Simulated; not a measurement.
Reactions of CH$_{6}$O$_{2}$SiSn, SMILES `O=C[SiH2][SnH2][OH]`.

Program: an electronic-structure code. Geometries: PBE0-D4/def2-TZVP. ΔE: electronic, gas phase. CBS: MP2 limit from def2 TZ/QZ plus the TZ coupled-cluster correction, frozen cores. This one scheme is used for every species, atoms too. For atomizations the MP2-based limit and the directly extrapolated one differ by several kJ/mol either way, and by 10 to 25 for some Ge, Se and Sn compounds, so smaller differences from it don't rank the levels. Open shells (•) are unrestricted, without spin–orbit coupling. Spin–orbit coupling would lower the free atoms: a little for C, O, Si; strongly for Sn. Elements past krypton have def2 core potentials. For Br, Sn outer-core shells are correlated without core-valence functions, so the limit isn't a true one: a few kJ/mol of doubt a bond, and 10 to 20 or more in all where bonds break to atoms. Scalar relativity is left out up to krypton. Each species was taken in one conformer, which may not be the lowest.

(1) Order these by ΔE at CCSD(T)/CBS, lowest first. (Estimate.)
A. `O=C[SiH2][SnH2][OH]` + H–F → `O=C[SiH2]F` + `[OH][SnH3]`
B. `O=C[SiH2][SnH2][OH]` + `NS` → `[OH][SnH2][SH]` + `N[SiH2]C=O`
C. `O=C[SiH2][SnH2][OH]` + HBr → `O=C[SiH2]Br` + `[OH][SnH3]`
D. `O=C[SiH2][SnH2][OH]` → `O[Si]1([SnH3])CO1`
E. `O=C[SiH2][SnH2][OH]` → `O[SiH]1O[CH2][SnH2]1`
F. `O=C[SiH2][SnH2][OH]` + `NBO` → `O[BH][SnH2][OH]` + `N[SiH2]C=O`
G. `O=C[SiH2][SnH2][OH]` → C• + 6 H• + 2 O• + Si• + Sn•
H. `O=C[SiH2][SnH2][OH]` + `O[SiH2]F` → `O=C[SiH2]F` + `O[SiH2][SnH2][OH]`

Largest T1 diagnostic: 0.015, for `O=C[SiH2][SnH2][OH]`.

## Answers

(1) B (-193.0 kJ/mol), E (-177.1 kJ/mol), D (-108.0 kJ/mol), A (-87.2 kJ/mol), C (-55.6 kJ/mol), H (+49.2 kJ/mol), F (+111.1 kJ/mol), G (+3604.9 kJ/mol).

Wall times of runs on species here (2 to 11 atoms): PBE0-D4/def2-TZVP relaxation (15 runs), 0.76 to 87 s each; PBE0-D4/def2-TZVP vibrational analysis (14 runs), 1.2 s to 2.8 min each. They ran on 2 to 4 threads of various AMD EPYC, Arm Neoverse and Intel Xeon processors (where recorded). Some hosts were shared, so the times are rough. The program was a development build.
